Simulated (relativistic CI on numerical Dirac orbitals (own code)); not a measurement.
# Level scheme of Md³⁷⁺

Method of calculation: Dirac-Coulomb-Breit CI, orbitals from a KLI potential per configuration, model QED (radiative potential, 1s self-energy scaled to tabulated hydrogen-like ionisation energies), unscaled Slater integrals (own radial code, finite nucleus).

Configuration list (outside the closed core [Kr] 4d10): 4f14 5s2 5p2, 4f14 5s 5p3, 4f14 5s2 5p 5d, 4f14 5p4, 4f14 5s2 5d2, 4f14 5s 5p2 5d, 4f14 5s2 5p 5f, 4f14 5s2 5p 5g, 4f14 5s 5p2 5f, 4f14 5p2 5d2, 4f14 5s2 5f2, 4f12 5s2 5p4, 4f14 5p3 5d, 4f13 5s2 5p3, 4f14 5s 5p 5d2, 4f14 5s2 5d 5f. Levels of other configurations are missing.

The lowest level is 4f14 5s2 5p2 3P_0, with 69 % of that term; Hund's rules for 4f14 5s2 5p2 give 3P with J = 0, in agreement.

| No. | Configuration | Term | J | E (eV) | % | Landé g | Lifetime (s) |
| --- | --- | --- | --- | --- | --- | --- | --- |
| 1 | 4f14 5s2 5p2 | 3P | 0 | 0.000 | 69 |  |  |
| 2 | 4f14 5s2 5p2 | 3P | 1 | 128.766 | 100 | 1.498 | 8.03e-08 |
| 3 | 4f14 5s2 5p2 | 1D | 2 | 131.934 | 65 | 1.171 | 4.06e-07 |
| 4 | 5s 5p3(2P°) | 3P° | 2 | 214.877 | 47 | 1.534 | 3.01e-11 |
| 5 | 5s 5p3(2D°) | 3D° | 1 | 226.144 | 32 | 1.104 | 1.06e-12 |
| 6 | 4f14 5s2 5p 5d | 3F° | 2 | 262.230 | 75 | 0.760 | 2.98e-11 |
| 7 | 4f14 5s2 5p2 | 3P | 2 | 263.246 | 64 | 1.322 | 1.75e-08 |
| 8 | 4f14 5s2 5p2 | 1S | 0 | 270.253 | 68 |  | 1.64e-08 |
| 9 | 4f14 5s2 5p 5d | 3D° | 1 | 275.548 | 50 | 0.846 | 2.79e-13 |
| 10 | 4f14 5s2 5p 5d | 3P° | 2 | 292.940 | 46 | 1.297 | 1.70e-12 |
| 11 | 4f14 5s2 5p 5d | 3F° | 3 | 293.381 | 51 | 1.115 | 2.28e-12 |
| 12 | 5s 5p3(2D°) | 3D° | 2 | 340.437 | 50 | 1.546 | 2.17e-12 |
| 13 | 5s 5p3(2D°) | 3D° | 3 | 347.496 | 97 | 1.323 | 2.78e-12 |
| 14 | 5s 5p2(1S)<2S> 5d | 3D | 1 | 349.791 | 44 | 0.452 | 1.13e-11 |
| 15 | 5s 5p3(2P°) | 3P° | 0 | 351.496 | 97 |  | 1.56e-12 |
| 16 | 5s 5p2(1S)<2S> 5d | 3D | 2 | 352.499 | 30 | 1.138 | 1.11e-11 |
| 17 | 5s 5p3(2P°) | 3P° | 1 | 357.694 | 41 | 1.301 | 8.56e-13 |
| 18 | 5s 5p3(2D°) | 1D° | 2 | 358.793 | 72 | 1.091 | 6.09e-13 |
| 19 | 5s 5p3(4S°) | 3S° | 1 | 359.707 | 35 | 1.353 | 5.09e-13 |
| 20 | 5s 5p2(1S)<2S> 5d | 3D | 3 | 378.687 | 35 | 1.350 | 2.05e-12 |
| 21 | 5s 5p2(3P)<4P> 5d | 3F | 2 | 384.461 | 28 | 1.033 | 2.02e-12 |
| 22 | 4f14 5s2 5p 5d | 3D° | 2 | 402.475 | 49 | 1.048 | 3.28e-13 |
| 23 | 4f14 5s2 5p 5d | 3P° | 0 | 403.950 | 96 |  | 3.90e-13 |
| 24 | 4f14 5s2 5p 5d | 3P° | 1 | 404.073 | 56 | 1.114 | 3.75e-13 |
| 25 | 4f14 5s2 5p 5d | 3F° | 3 | 404.173 | 47 | 1.098 | 4.20e-13 |
| 26 | 4f14 5s2 5p 5d | 3F° | 4 | 418.705 | 99 | 1.247 | 3.91e-08 |
| 27 | 4f14 5s2 5p 5d | 3P° | 2 | 422.752 | 44 | 1.248 | 3.03e-12 |
| 28 | 4f14 5s2 5p 5d | 3D° | 3 | 432.917 | 59 | 1.201 | 8.18e-13 |
| 29 | 4f14 5s2 5p 5d | 1P° | 1 | 434.806 | 63 | 1.068 | 1.34e-12 |
| 30 | 4f14 5p4 | 3P | 2 | 445.138 | 60 | 1.307 | 6.88e-13 |
| 31 | 4f14 5p4 | 1S | 0 | 451.036 | 58 |  | 7.62e-13 |
| 32 | 4f13 5p3(2P°) | 3G | 5 | 453.303 | 52 | 1.200 | 7.09e-06 |
| 33 | 4f13 5p3(2P°) | 3D | 2 | 453.939 | 31 | 1.047 | 1.33e-10 |
| 34 | 4f14 5s2 5p 5f | 3G | 3 | 454.338 | 66 | 0.829 | 1.88e-12 |
| 35 | 4f13 5p3(4S°) | 3F | 3 | 455.271 | 34 | 1.130 | 9.33e-11 |
| 36 | 4f13 5p3(2P°) | 3F | 4 | 456.862 | 50 | 1.180 | 2.96e-09 |
| 37 | 4f14 5s2 5p 5f | 3F | 2 | 459.065 | 44 | 0.882 | 1.53e-12 |
| 38 | 4f14 5s2 5p 5f | 3G | 4 | 463.971 | 40 | 1.086 | 2.15e-12 |
| 39 | 4f14 5s2 5p 5f | 3D | 3 | 464.098 | 48 | 1.202 | 1.55e-12 |
| 40 | 5s 5p2(3P)<4P> 5d | 5D | 0 | 470.961 | 83 |  | 9.76e-12 |
| 41 | 5s 5p2(3P)<4P> 5d | 5D | 1 | 471.408 | 51 | 1.123 | 1.27e-11 |
| 42 | 5s 5p2(3P)<4P> 5d | 5F | 2 | 471.837 | 42 | 1.092 | 3.06e-12 |
| 43 | 4f13 5p3(2P°) | 3D | 1 | 472.541 | 57 | 0.500 | 8.45e-11 |
| 44 | 5s 5p2(3P)<4P> 5d | 5F | 3 | 474.380 | 38 | 1.135 | 8.97e-12 |
| 45 | 4f13 5p3(2P°) | 3G | 4 | 474.599 | 26 | 1.042 | 1.79e-09 |
| 46 | 4f13 5p3(2P°) | 3F | 2 | 475.986 | 47 | 0.866 | 4.90e-11 |
| 47 | 4f13 5p3(2P°) | 3F | 3 | 477.523 | 31 | 1.005 | 3.27e-11 |
| 48 | 5s 5p2(1D)<2D> 5d | 3F | 4 | 481.618 | 27 | 1.174 | 9.08e-12 |
| 49 | 5s 5p3(2P°) | 3P° | 2 | 484.430 | 50 | 1.449 | 7.12e-13 |
| 50 | 5s 5p2(3P)<2P> 5d | 3F | 2 | 486.103 | 65 | 0.924 | 7.38e-13 |
| 51 | 5s 5p2(3P)<4P> 5d | 3D | 3 | 488.080 | 32 | 1.315 | 3.88e-13 |
| 52 | 5s 5p2(1D)<2D> 5d | 3P | 1 | 488.805 | 22 | 1.440 | 4.03e-13 |
| 53 | 5s 5p2(1D)<2D> 5d | 3D | 2 | 489.189 | 31 | 1.394 | 3.46e-13 |
| 54 | 5s 5p2(3P)<2P> 5d | 3D | 1 | 490.874 | 36 | 1.118 | 4.80e-13 |
| 55 | 5s 5p2(1D)<2D> 5d | 3G | 3 | 492.645 | 42 | 0.941 | 4.45e-13 |
| 56 | 5s 5p2(3P)<4P> 5d | 5D | 4 | 493.391 | 48 | 1.393 | 1.00e-10 |
| 57 | 5s 5p3(2P°) | 1P° | 1 | 495.712 | 37 | 1.191 | 3.44e-13 |
| 58 | 5s 5p2(1D)<2D> 5d | 3D | 1 | 498.913 | 51 | 0.947 | 2.71e-13 |
| 59 | 5s 5p2(1D)<2D> 5d | 3G | 5 | 501.678 | 60 | 1.275 | 5.03e-11 |
| 60 | 5s 5p2(3P)<4P> 5d | 3P | 2 | 501.968 | 36 | 1.325 | 1.18e-12 |
| 61 | 5s 5p2(1D)<2D> 5d | 3P | 0 | 502.478 | 76 |  | 2.65e-13 |
| 62 | 5s 5p2(3P)<2P> 5d | 3F | 2 | 503.715 | 30 | 1.049 | 2.25e-13 |
| 63 | 5s 5p2(3P)<4P> 5d | 3F | 3 | 507.003 | 42 | 1.246 | 1.38e-12 |
| 64 | 5s 5p2(3P)<4P> 5d | 3P | 1 | 510.548 | 41 | 1.147 | 9.66e-13 |
| 65 | 5s 5p2(1D)<2D> 5d | 3D | 3 | 510.621 | 58 | 1.282 | 9.98e-13 |
| 66 | 5s 5p2(1D)<2D> 5d | 1G | 4 | 511.882 | 47 | 1.138 | 1.88e-12 |
| 67 | 5s 5p2(1D)<2D> 5d | 1D | 2 | 512.077 | 37 | 1.117 | 1.25e-12 |
| 68 | 5s 5p2(3P)<2P> 5d | 3D | 3 | 516.156 | 42 | 1.247 | 4.98e-13 |
| 69 | 5s 5p2(3P)<4P> 5d | 3D | 1 | 517.549 | 41 | 0.896 | 9.83e-13 |
| 70 | 5s 5p2(3P)<2P> 5d | 3F | 4 | 517.737 | 56 | 1.182 | 6.55e-13 |

Energies count from the lowest computed level; ° marks odd parity; lifetimes are radiative, by E1, M1, E2, M2 decay to levels of this space only. Percentages are summed over parent terms; the parents shown are those of the largest component, closed shells are left out there, and <> holds an intermediate term.

The mean weight of the leading LS term, summed over parents, in these 70 levels is 51 %, and that of the leading jj configuration (from the same eigenvectors) 94 %, so jj coupling describes them better and the LS labels are nominal.

At this charge energies of transitions that change n are usually good to better than 1 %, and those within a shell (Δn = 0) to a few per cent.

LS names give the leading component of a level, which can be under half, so a name can repeat, a term be missing and a line seem to break the LS rules.

The run behind this took 1.8 s of wall time on one thread (processor not recorded).
